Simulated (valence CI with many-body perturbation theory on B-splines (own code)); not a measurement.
**Ts⁸⁵⁺: fill in the table**

Calculated by valence CI with perturbative core correlation (CI+MBPT): four valence electrons over a frozen Dirac-Fock core [Ar] 3d10, a basis of 11 s, 11 p, 9 d, 7 f, 5 g, 2 h, 1 i functions for each j, with the one-electron correlation potential Σ1, the two-electron term Σ2, the three-electron term Σ3, Breit, model QED; selected CI, second order for the rest (own B-spline code, finite nucleus).

No measured spectrum was set against this ion. As an estimate, large intervals hold to a few tenths of a per cent, small ones and those within an open d or f shell to about a per cent. The start configuration was taken from a lighter ion of the sequence.

```tsv
Level	E (× 10³ cm⁻¹)
(4s^2 4p1/2^2) J=0	0.00
(4s^2 4p1/2 4p3/2) J=1	10014
(4s^2 4p1/2 4p3/2) J=2	?
(4s 4p1/2^2 4p3/2) J=2	11797
(4s 4p1/2^2 4p3/2) J=1	12001
(4s^2 4p1/2 4d3/2) J=2	12553
(4s^2 4p1/2 4d3/2) J=1	12851
(4s 4p1/2^2 4d3/2) J=1	14356
(4s^2 4p1/2 4d5/2) J=2	14414
(4s 4p1/2^2 4d3/2) J=2	?
(4s^2 4p1/2 4d5/2) J=3	?
(4s 4p1/2^2 4d5/2) J=3	?
(4s 4p1/2^2 4d5/2) J=2	16301
(4s^2 4p1/2 4f5/2) J=3	17048
(4s^2 4p1/2 4f5/2) J=2	17160
(4s^2 4p1/2 4f7/2) J=3	17670
(4s^2 4p1/2 4f7/2) J=4	17679
(4s 4p1/2^2 4f5/2) J=2	?
(4s 4p1/2^2 4f5/2) J=3	?
(4s 4p1/2^2 4f7/2) J=4	19449
```

Levels are named by their leading jj configuration (3d3/2^4 stands for four electrons in 3d with j = 3/2), which in mixed levels can hold well under half, so a name can repeat and another be missing.

(1) The levels stand in rising order. What does the calculation give for the missing energies?

Answers

(1) (4s^2 4p1/2 4p3/2) J=2 10070; (4s 4p1/2^2 4d3/2) J=2 14422; (4s^2 4p1/2 4d5/2) J=3 14437; (4s 4p1/2^2 4d5/2) J=3 16179; (4s 4p1/2^2 4f5/2) J=2 18857; (4s 4p1/2^2 4f5/2) J=3 18887.

The calculation behind this needed 4.7 min of wall time on one thread of AMD EPYC 7R43 (Zen 3). The host was shared, so the time is rough.
